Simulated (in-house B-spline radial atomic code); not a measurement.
## Ac³⁺: [Xe] 4f14 5d10 6s1 6p6 8p1 (an excited or competing configuration)

Level of theory: Dirac-Hartree-Fock, average of configuration, Fermi nucleus of rms radius 5.66974 fm; calculated with a radial B-spline atomic code at the basis-set limit.

Effective charges: Z_r = [3n² - l(l+1)]/(2<r>) from the radius, Z_e = n√(-2ε) from the energy, and Slater's rules. Values are occupation-weighted means over j. An effective charge above Z reflects the relativistic contraction of the inner shells.

| shell | electrons | ε (eV) | <r> (bohr) | Z_r | Z_e | Slater |
| --- | --- | --- | --- | --- | --- | --- |
| 1s | 2 | -107550 | 0.01433 | 104.66 | 88.91 | 88.70 |
| 2s | 2 | -20042 | 0.05943 | 100.96 | 76.76 | 84.85 |
| 2p | 6 | -17108 | 0.05492 | 91.05 | 70.92 | 84.85 |
| 3s | 2 | -5102.4 | 0.1544 | 87.41 | 58.10 | 77.75 |
| 3p | 6 | -4255.8 | 0.1572 | 79.49 | 53.06 | 77.75 |
| 3d | 10 | -3362.8 | 0.1443 | 72.75 | 47.16 | 67.85 |
| 4s | 2 | -1336.1 | 0.3373 | 71.15 | 39.64 | 61.25 |
| 4p | 6 | -1051 | 0.3594 | 63.99 | 35.16 | 61.25 |
| 4d | 10 | -714.21 | 0.3762 | 55.82 | 28.98 | 49.85 |
| 4f | 14 | -365.6 | 0.3784 | 47.57 | 20.73 | 38.45 |
| 5s | 2 | -325.14 | 0.72 | 52.09 | 24.44 | 31.35 |
| 5p | 6 | -235.33 | 0.8013 | 45.55 | 20.79 | 31.35 |
| 5d | 10 | -124.33 | 0.9569 | 36.05 | 15.11 | 17.85 |
| 6s | 1 | -80.81 | 1.588 | 34.00 | 14.62 | 11.60 |
| 6p | 6 | -53.802 | 1.873 | 28.29 | 11.93 | 11.60 |
| 8p | 1 | -11.154 | 7.235 | 13.13 | 7.24 | 4.00 |

The least bound orbital is 8p3/2 at -10.95 eV, and it is also the most diffuse (<r> = 7.365 bohr). The part-filled 6s shell lies below the filled 6p shell in orbital energy.

Spin-orbit splittings of the orbital energies (j = l + 1/2 above j = l - 1/2 when positive): 2p 3254 eV, 3p 751.2 eV, 3d 153.7 eV, 4p 194.9 eV, 4d 36.43 eV, 4f 9.065 eV, 5p 43.72 eV, 5d 6.542 eV, 6p 8.077 eV, 8p 0.5989 eV.

For the 1s electron the small component carries 11.8 % of the norm, the zero-frequency Breit interaction raises the level by 455.1 eV, self-energy by 306.4 eV, and vacuum polarisation lowers it by 72.86 eV.

The calculation behind this took 1.9 s of wall time on one thread (processor not recorded).
